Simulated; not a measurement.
Values are calculated unless marked as measured or tabulated.
All-electron atom: Og in [Rn] 5f14 6d8 7s2 7p6 6f2 (a chosen configuration; the ground configuration is not known). Level of theory: Dirac Kohn-Sham, OLYP, spin-unpolarised, spherical densities, finite nucleus; open shells fill j = l - 1/2 first; Fermi nuclear charge, rms radius 6.14 fm (estimated from 0.836 A^(1/3) + 0.57 fm) (a radial shooting solver on a logarithmic mesh with Libxc functionals).

Spin-orbit splittings of the eigenvalues, e(l+1/2) - e(l-1/2), with zeta = 2 splitting/(2l+1) and mean radii in bohr:

| shell | occ. | splitting (eV) | zeta (eV) | <r> j=l-1/2 | <r> j=l+1/2 |
|---|---|---|---|---|---|
| 2p | 6 | 14770 | 9846 | 0.02738 | 0.04195 |
| 3p | 6 | 3606 | 2404 | 0.08866 | 0.1146 |
| 3d | 10 | 570.2 | 228.1 | 0.09737 | 0.1042 |
| 4p | 6 | 1047 | 697.7 | 0.2024 | 0.2491 |
| 4d | 10 | 158.1 | 63.23 | 0.2399 | 0.2517 |
| 4f | 14 | ? | ? | 0.2304 | 0.2359 |
| 5p | 6 | 312.2 | 208.1 | 0.4108 | 0.4995 |
| 5d | 10 | 42.28 | 16.91 | 0.5215 | 0.5461 |
| 5f | 14 | 9.865 | 2.818 | 0.6043 | 0.6182 |
| 6p | 6 | 75.77 | 50.52 | 0.8411 | 1.044 |
| 6d | 8 | 7.477 | 2.991 | 1.229 | 1.301 |
| 7p | 6 | 12.12 | 8.083 | 1.936 | 2.540 |

Estimate the 4f splitting.

Answer. 47.35 eV (zeta = 13.53 eV).

Run time: the calculation behind this took 1.3 s of wall time on one thread (processor not recorded).
